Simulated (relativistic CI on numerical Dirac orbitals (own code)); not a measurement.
## Calculated levels, Fl LIX

Method of calculation: Dirac-Coulomb-Breit CI, orbitals from a KLI potential per configuration, model QED (radiative potential, 1s self-energy scaled to tabulated hydrogen-like ionisation energies up to Z = 110 and extrapolated), unscaled Slater integrals (own radial code, finite nucleus).

Configurations in the expansion (outside the closed core [Ar] 3d10): 4s²4p⁶4d¹⁰4f¹⁰, 4s²4p⁶4d⁹4f¹¹, 4s²4p⁶4d⁸4f¹², 4s²4p⁶4d¹⁰4f⁹5s, 4s²4p⁵4d¹⁰4f¹¹, 4s²4p⁶4d¹⁰4f⁸5s², 4s²4p⁴4d¹⁰4f¹², 4s4p⁶4d¹⁰4f¹¹, 4s²4p⁵4d⁹4f¹², 4p⁶4d¹⁰4f¹², 4s4p⁶4d⁹4f¹². Levels of other configurations are missing.

The lowest level is 4s²4p⁶4d¹⁰4f¹⁰ ⁵I8, with 47 % of that term; Hund's rules for 4s²4p⁶4d¹⁰4f¹⁰ give ⁵I with J = 8, in agreement.

| No. | Configuration | Term | J | E (cm⁻¹) | % | Landé g | jj configuration (%) |
| --- | --- | --- | --- | --- | --- | --- | --- |
| 1 | 4s²4p⁶4d¹⁰4f¹⁰ | ⁵I | 8 | 0 | 47 | 1.156 | 4f7/2^4 (98) |
| 2 | 4s²4p⁶4d¹⁰4f¹⁰ | ³G | 5 | 68966 | 47 | 1.154 | 4f7/2^4 (99) |
| 3 | 4s²4p⁶4d¹⁰4f¹⁰ | ³D | 2 | 78382 | 29 | 1.157 | 4f7/2^4 (99) |
| 4 | 4s²4p⁶4d¹⁰4f¹⁰ | ³H | 6 | 121409 | 48 | 1.154 | 4f7/2^4 (96) |
| 5 | 4s²4p⁶4d¹⁰4f¹⁰ | ³F | 4 | 137545 | 49 | 1.169 | 4f7/2^4 (96) |
| 6 | 4s²4p⁶4d¹⁰4f¹⁰ | ³F | 4 | 144766 | 38 | 1.128 | 4f7/2^4 (97) |
| 7 | 4s²4p⁶4d¹⁰4f¹⁰ | ¹D | 2 | 204459 | 28 | 1.146 | 4f7/2^4 (95) |
| 8 | 4s²4p⁶4d¹⁰4f¹⁰ | ³P | 0 | 313187 | 55 |  | 4f7/2^4 (92) |
| 9 | 4s²4p⁶4d¹⁰4f¹⁰ | ⁵I | 7 | 336270 | 70 | 1.118 | 4f5/2^5 4f7/2^5 (99) |
| 10 | 4s²4p⁶4d¹⁰4f¹⁰ | ⁵I | 8 | 370507 | 41 | 1.092 | 4f5/2^5 4f7/2^5 (97) |
| 11 | 4s²4p⁶4d¹⁰4f¹⁰ | ⁵F | 5 | 402313 | 37 | 1.135 | 4f5/2^5 4f7/2^5 (98) |
| 12 | 4s²4p⁶4d¹⁰4f¹⁰ | ³G | 4 | 403983 | 39 | 1.057 | 4f5/2^5 4f7/2^5 (99) |
| 13 | 4s²4p⁶4d¹⁰4f¹⁰ | ⁵G | 6 | 411038 | 36 | 1.185 | 4f5/2^5 4f7/2^5 (97) |
| 14 | 4s²4p⁶4d¹⁰4f¹⁰ | ³L | 9 | 414966 | 78 | 1.079 | 4f5/2^5 4f7/2^5 (100) |
| 15 | 4s²4p⁶4d¹⁰4f¹⁰ | ⁵F | 3 | 417481 | 38 | 1.212 | 4f5/2^5 4f7/2^5 (99) |
| 16 | 4s²4p⁶4d¹⁰4f¹⁰ | ³D | 1 | 417535 | 54 | 0.595 | 4f5/2^5 4f7/2^5 (100) |
| 17 | 4s²4p⁶4d¹⁰4f¹⁰ | ⁵S | 2 | 420000 | 36 | 1.347 | 4f5/2^5 4f7/2^5 (99) |
| 18 | 4s²4p⁶4d¹⁰4f¹⁰ | ³I | 7 | 443484 | 52 | 1.058 | 4f5/2^5 4f7/2^5 (98) |
| 19 | 4s²4p⁶4d¹⁰4f¹⁰ | ⁵G | 5 | 444603 | 47 | 1.221 | 4f5/2^5 4f7/2^5 (96) |
| 20 | 4s²4p⁶4d¹⁰4f¹⁰ | ³M | 10 | 449424 | 80 | 1.069 | 4f5/2^5 4f7/2^5 (99) |
| 21 | 4s²4p⁶4d¹⁰4f¹⁰ | ⁵D | 4 | 458069 | 29 | 1.123 | 4f5/2^5 4f7/2^5 (97) |
| 22 | 4s²4p⁶4d¹⁰4f¹⁰ | ³F | 3 | 459107 | 45 | 1.022 | 4f5/2^5 4f7/2^5 (98) |
| 23 | 4s²4p⁶4d¹⁰4f¹⁰ | ¹I | 6 | 476061 | 34 | 1.027 | 4f5/2^5 4f7/2^5 (98) |
| 24 | 4s²4p⁶4d¹⁰4f¹⁰ | ³G | 5 | 482355 | 32 | 1.032 | 4f5/2^5 4f7/2^5 (98) |
| 25 | 4s²4p⁶4d¹⁰4f¹⁰ | ³H | 6 | 494628 | 27 | 1.067 | 4f5/2^5 4f7/2^5 (95) |
| 26 | 4s²4p⁶4d¹⁰4f¹⁰ | ³H | 4 | 494886 | 34 | 1.015 | 4f5/2^5 4f7/2^5 (99) |
| 27 | 4s²4p⁶4d¹⁰4f¹⁰ | ⁵D | 3 | 495073 | 41 | 1.259 | 4f5/2^5 4f7/2^5 (98) |
| 28 | 4s²4p⁶4d¹⁰4f¹⁰ | ¹D | 2 | 496330 | 36 | 1.024 | 4f5/2^5 4f7/2^5 (96) |
| 29 | 4s²4p⁶4d¹⁰4f¹⁰ | ³K | 8 | 510317 | 42 | 1.041 | 4f5/2^5 4f7/2^5 (98) |
| 30 | 4s²4p⁶4d¹⁰4f¹⁰ | ³I | 7 | 532744 | 35 | 1.047 | 4f5/2^5 4f7/2^5 (98) |
| 31 | 4s²4p⁶4d¹⁰4f¹⁰ | ¹G | 4 | 547092 | 31 | 0.995 | 4f5/2^5 4f7/2^5 (95) |
| 32 | 4s²4p⁶4d¹⁰4f¹⁰ | ⁵D | 1 | 547127 | 44 | 1.337 | 4f5/2^5 4f7/2^5 (97) |
| 33 | 4s²4p⁶4d¹⁰4f¹⁰ | ³F | 2 | 547141 | 53 | 0.919 | 4f5/2^5 4f7/2^5 (97) |
| 34 | 4s²4p⁶4d¹⁰4f¹⁰ | ³G | 3 | 554066 | 37 | 0.948 | 4f5/2^5 4f7/2^5 (97) |
| 35 | 4s²4p⁶4d¹⁰4f¹⁰ | ³H | 5 | 566928 | 43 | 1.042 | 4f5/2^5 4f7/2^5 (97) |
| 36 | 4s²4p⁶4d¹⁰4f¹⁰ | ³G | 4 | 642144 | 45 | 1.047 | 4f5/2^5 4f7/2^5 (93) |
| 37 | 4s²4p⁶4d¹⁰4f¹⁰ | ¹I | 6 | 651221 | 40 | 1.016 | 4f5/2^5 4f7/2^5 (96) |
| 38 | 4s²4p⁶4d¹⁰4f¹⁰ | ³F | 3 | 659326 | 53 | 1.048 | 4f5/2^5 4f7/2^5 (99) |
| 39 | 4s²4p⁶4d¹⁰4f¹⁰ | ³P | 0 | 667086 | 91 |  | 4f5/2^5 4f7/2^5 (80) |
| 40 | 4s²4p⁶4d¹⁰4f¹⁰ | ³D | 2 | 682042 | 42 | 1.087 | 4f5/2^5 4f7/2^5 (90) |
| 41 | 4s²4p⁶4d¹⁰4f¹⁰ | ³P | 1 | 689646 | 56 | 1.112 | 4f5/2^5 4f7/2^5 (95) |
| 42 | 4s²4p⁶4d¹⁰4f¹⁰ | ³H | 5 | 692190 | 50 | 1.013 | 4f5/2^5 4f7/2^5 (97) |
| 43 | 4s²4p⁶4d¹⁰4f¹⁰ | ⁵I | 6 | 699553 | 65 | 1.073 | 4f5/2^4 4f7/2^6 (98) |
| 44 | 4s²4p⁶4d¹⁰4f¹⁰ | ⁵I | 5 | 740917 | 35 | 1.099 | 4f5/2^4 4f7/2^6 (96) |
| 45 | 4s²4p⁶4d¹⁰4f¹⁰ | ³K | 7 | 746770 | 27 | 1.040 | 4f5/2^4 4f7/2^6 (97) |
| 46 | 4s²4p⁶4d¹⁰4f¹⁰ | ³K | 8 | 750930 | 39 | 1.026 | 4f5/2^4 4f7/2^6 (98) |
| 47 | 4s²4p⁶4d¹⁰4f¹⁰ | ⁵I | 4 | 751010 | 29 | 0.982 | 4f5/2^4 4f7/2^6 (97) |
| 48 | 4s²4p⁶4d¹⁰4f¹⁰ | ⁵F | 2 | 758071 | 64 | 0.999 | 4f5/2^4 4f7/2^6 (99) |
| 49 | 4s²4p⁶4d¹⁰4f¹⁰ | ³G | 3 | 767128 | 38 | 0.992 | 4f5/2^4 4f7/2^6 (99) |
| 50 | 4s²4p⁶4d¹⁰4f¹⁰ | ³P | 1 | 782059 | 58 | 0.983 | 4f5/2^4 4f7/2^6 (95) |
| 51 | 4s²4p⁶4d¹⁰4f¹⁰ | ⁵S | 2 | 782718 | 35 | 1.270 | 4f5/2^4 4f7/2^6 (98) |
| 52 | 4s²4p⁶4d¹⁰4f¹⁰ | ³M | 9 | 783145 | 78 | 1.022 | 4f5/2^4 4f7/2^6 (100) |
| 53 | 4s²4p⁶4d¹⁰4f¹⁰ | ⁵G | 4 | 788496 | 44 | 1.193 | 4f5/2^4 4f7/2^6 (98) |
| 54 | 4s²4p⁶4d¹⁰4f¹⁰ | ³G | 4 | 792618 | 25 | 1.161 | 4f5/2^4 4f7/2^6 (98) |
| 55 | 4s²4p⁶4d¹⁰4f¹⁰ | ³K | 6 | 798890 | 44 | 1.003 | 4f5/2^4 4f7/2^6 (97) |
| 56 | 4s²4p⁶4d¹⁰4f¹⁰ | ¹L | 8 | 799993 | 40 | 1.020 | 4f5/2^4 4f7/2^6 (98) |
| 57 | 4s²4p⁶4d¹⁰4f¹⁰ | ³F | 2 | 808968 | 36 | 0.795 | 4f5/2^4 4f7/2^6 (98) |
| 58 | 4s²4p⁶4d¹⁰4f¹⁰ | ⁵D | 3 | 813742 | 32 | 1.214 | 4f5/2^4 4f7/2^6 (98) |
| 59 | 4s²4p⁶4d¹⁰4f¹⁰ | ³K | 7 | 816353 | 35 | 0.990 | 4f5/2^4 4f7/2^6 (97) |
| 60 | 4s²4p⁶4d¹⁰4f¹⁰ | ³I | 5 | 817579 | 41 | 0.993 | 4f5/2^4 4f7/2^6 (97) |
| 61 | 4s²4p⁶4d¹⁰4f¹⁰ | ³P | 0 | 819808 | 75 |  | 4f5/2^4 4f7/2^6 (91) |
| 62 | 4s²4p⁶4d¹⁰4f¹⁰ | ³I | 6 | 831110 | 43 | 1.040 | 4f5/2^4 4f7/2^6 (97) |
| 63 | 4s²4p⁶4d¹⁰4f¹⁰ | ¹N | 10 | 849562 | 80 | 1.009 | 4f5/2^4 4f7/2^6 (99) |
| 64 | 4s²4p⁶4d¹⁰4f¹⁰ | ³H | 4 | 852506 | 39 | 1.056 | 4f5/2^4 4f7/2^6 (99) |
| 65 | 4s²4p⁶4d¹⁰4f¹⁰ | ³H | 5 | 853566 | 46 | 1.065 | 4f5/2^4 4f7/2^6 (98) |
| 66 | 4s²4p⁶4d¹⁰4f¹⁰ | ⁵D | 2 | 865678 | 55 | 1.379 | 4f5/2^4 4f7/2^6 (98) |
| 67 | 4s²4p⁶4d¹⁰4f¹⁰ | ³F | 3 | 873190 | 53 | 1.018 | 4f5/2^4 4f7/2^6 (97) |
| 68 | 4s²4p⁶4d¹⁰4f¹⁰ | ³K | 6 | 877208 | 49 | 1.013 | 4f5/2^4 4f7/2^6 (99) |
| 69 | 4s²4p⁶4d¹⁰4f¹⁰ | ¹L | 8 | 884654 | 54 | 1.027 | 4f5/2^4 4f7/2^6 (99) |
| 70 | 4s²4p⁶4d¹⁰4f¹⁰ | ³G | 4 | 887107 | 40 | 0.937 | 4f5/2^4 4f7/2^6 (99) |

Energies count from the lowest computed level. Filled j subshells are mostly left out of the jj labels.

The mean weight of the leading LS term, summed over parents, in these 70 levels is 46 %, and that of the leading jj configuration (from the same eigenvectors) 97 %, so jj coupling describes them better and the LS labels are nominal.

At this charge energies of transitions that change n are usually good to better than 1 %, and those within a shell (Δn = 0) to a few per cent.

LS names give the leading component of a level, which can be under half, so a name can repeat, a term be missing and a line seem to break the LS rules.

Run time: the run behind this took 1.2 s of wall time on one thread (processor not recorded).
